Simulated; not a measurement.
The numbers below are computed, except where a source is named.
All-electron atom: Zr3+ in [Ar] 3d10 4s2 4p5.5 4d1.5 (fractional occupations, a model configuration).

Level of theory: scalar-relativistic Kohn-Sham, PBE, spin-polarised, spherical densities, finite nucleus; open shells are filled with parallel spins first (spin-orbit coupling, left out, can overturn this in heavy ions); Fermi nuclear charge, rms radius 4.2694 fm (a radial shooting solver on a logarithmic mesh with Libxc functionals).

Energy parts (hartree):
| part | energy |
|---|---|
| total | -3596.38001 |
| kinetic | 3697.87311 |
| electron-nucleus | -8620.36225 |
| Hartree | 1439.23531 |
| exchange-correlation | -113.12619 |

Orbitals (lengths in bohr, moments of r in powers of bohr; <r^-3> diverges for s and p1/2; r(max) is where P^2 peaks):
orbital  occ.  eigenvalue (hartree)     <r^2>  <r^-3>   r(max)
1s up       1             -656.1434  0.001853       -  0.02414
1s down     1             -656.1411  0.001853       -  0.02414
2s up       1             -91.85402   0.03117       -   0.1370
2s down     1             -91.84666   0.03117       -   0.1370
2p up       3             -82.03053   0.02455    2154   0.1095
2p down     3             -82.02376   0.02455    2154   0.1095
3s up       1             -15.95680    0.2409       -   0.4081
3s down     1             -15.95069    0.2408       -   0.4082
3p up       3             -12.75598    0.2487   346.5   0.4022
3p down     3             -12.74915    0.2486   346.4   0.4023
3d up       5              -7.50341    0.2474   45.08   0.3473
3d down     5              -7.49427    0.2470   45.09   0.3474
4s up       1              -3.06168     1.630       -    1.075
4s down     1              -3.00279     1.619       -    1.071
4p up       3              -2.23742     2.036   47.06    1.172
4p down   2.5              -2.17381     2.028   47.72    1.167
4d up     1.5              -1.08838     3.798   3.588    1.484
4d down     0              -1.02417     3.869   3.561    1.482
5s up       0              -0.91903     9.306       -    2.663
5s down     0              -0.87327     9.336       -    2.669
5p up       0              -0.71890     12.40   8.293    3.087

The highest occupied level is 4d up at -29.616 eV. Spin moment in Bohr magnetons: 2. The electron density at the nucleus is 7.61e+04 e/bohr^3 (large components only). The spin density at the nucleus is -1.590 e/bohr^3 (1s -0.171, 2s -0.232, 3s 0.243, 4s -1.430). Summed over all electrons, <r^2> = 24.78 bohr^2, which gives a Langevin (diamagnetic) susceptibility term of -19.6 x 10^-6 cm^3/mol. The density falls to 0.001 e/bohr^3 at r = 3.31 bohr.

Time and hardware: the run behind this needed 0.19 s of wall time on one thread of AMD EPYC 7R43. The host was shared, so the time is rough.
